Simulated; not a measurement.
Pu II, 93 electrons, occupied as [Rn] 5f6 7s1. Calculated with a radial shooting solver on a logarithmic mesh with Libxc functionals: scalar-relativistic Kohn-Sham, LDA (Slater exchange, VWN5 correlation), spin-polarised, spherical densities, finite nucleus; open shells are filled with parallel spins first (spin-orbit coupling, left out, can overturn this in heavy ions); Fermi nuclear charge, rms radius 5.8948 fm.

X-ray form factor f0, the Fourier transform of the density (f0(0) = 93):

sin(theta)/lambda (1/angstrom)  f0 (electrons)
0.05                                    91.710
0.1                                     88.376
0.15                                    84.002
0.2                                     79.310
0.25                                    74.688
0.3                                     70.339
0.4                                     62.758
0.5                                     56.533
0.6                                     51.288
0.8                                     42.826
1                                       36.379
1.25                                    30.159
1.5                                     25.183
2                                       18.208

Time and hardware: the run behind this took 0.38 s on one thread (processor not recorded).
